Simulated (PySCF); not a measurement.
A mixed set of molecules. Computed with TDDFT wB97X-D/def2-SVPD, vertical, gas phase, core orbitals frozen in the response (PySCF 2.14.0, density-fitted response routines). Geometries: PBE0-D3(BJ)/def2-SVP; one conformer of each isolated species. Triplets are in the Tamm–Dancoff approximation. Relativistic effects are left out although some hold elements past zinc.

Task: Rank by computed lowest singlet excitation energy, lowest first.
A. `B(N[SiH3])N`
B. `C[Si@@H](N)[Se][SiH3]`
C. `C=CP(C)(C)(C)C=C`
D. `FC(F)(F)OC(F)(F)F`
E. `CCCP1CC(C)C1`

Result: C (4.51 eV), B (5.53 eV), E (5.86 eV), A (6.58 eV), D (11.50 eV).

```
               SMILES  S1 (eV)  α (au)  gap (eV)  LUMO (eV)  f (S1)  S1 mainly
     C=CP(C)(C)(C)C=C     4.51   116.6      8.87       1.43   0.015  H→L (98%)
C[Si@@H](N)[Se][SiH3]     5.53   103.8     10.04       1.50   0.008  H→L (82%)
         CCCP1CC(C)C1     5.86   109.7     10.37       2.30   0.054  H→L (89%)
            NBN[SiH3]     6.58    59.9     10.94       1.85   0.002  H→L (88%)
    FC(F)(F)OC(F)(F)F    11.50    35.6     15.73       2.23   0.010  H→L (92%)
```

H and L stand for HOMO and LUMO.

- `C=CP(C)(C)(C)C=C`: Löwdin shares by element: HOMO carbon 52% or more, phosphorus 18% (atoms not listed hold the other 30%); LUMO carbon 66% or more (atoms not listed hold the other 34%).
- `C[Si@@H](N)[Se][SiH3]`: Löwdin shares by element: HOMO selenium 72%, silicon 16%; LUMO selenium 43%, silicon 24% or more, hydrogen 16% or more (atoms not listed hold the other 18%).
- `CCCP1CC(C)C1`: Löwdin shares by element: HOMO phosphorus 56%, carbon 29% or more (atoms not listed hold the other 16%); LUMO phosphorus 33%, carbon 23% or more, hydrogen 5% or more (atoms not listed hold the other 39%).
- `NBN[SiH3]`: Löwdin shares by element: HOMO nitrogen 69%, silicon 8%, boron 7% (atoms not listed hold the other 16%); LUMO boron 48%, hydrogen 14% or more, silicon 13% (atoms not listed hold the other 24%).
- `FC(F)(F)OC(F)(F)F`: Löwdin shares by element: HOMO oxygen 63%, fluorine 24% or more; LUMO carbon 42%, oxygen 12%, fluorine 9% or more (atoms not listed hold the other 37%).

Cost: 5 timed runs behind this (TDDFT wB97X-D/def2-SVPD; inputs of 9 to 23 atoms) took 48 s to 3 min of wall time each (median 3 min), on one thread of various Arm Neoverse and Intel Xeon processors (where recorded). Some hosts were shared with other jobs, which can slow a run.
